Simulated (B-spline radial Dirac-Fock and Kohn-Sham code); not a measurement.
Relativistic shifts of the levels of Np⁸¹⁺

System: Np⁸¹⁺, configuration [Ne] 3s2.

Both columns are ΔSCF binding energies of the configuration average from an atomic code on a B-spline grid: non-relativistic Hartree-Fock with a point nucleus, and Dirac-Fock with a finite nucleus and the Coulomb interaction alone, averaged over the two j levels with weights 2j+1.

```csv
shell,Hartree-Fock (eV),Dirac-Fock (eV),shift (eV),shift (%)
1s,111234.3,127721.8,+16487.54,+14.82
2s,25504.7,30347.8,+4843.10,+18.99
2p,24993.3,26844.2,+1850.94,+7.41
3s,10802.5,12345.6,+1543.11,+14.28
```

Relativity binds 1s, 2s, 2p, 3s more strongly, among those listed most of all 2s in relative terms.

Values without a named source are computed, but for edge energies of neutral atoms, which are taken from tables.
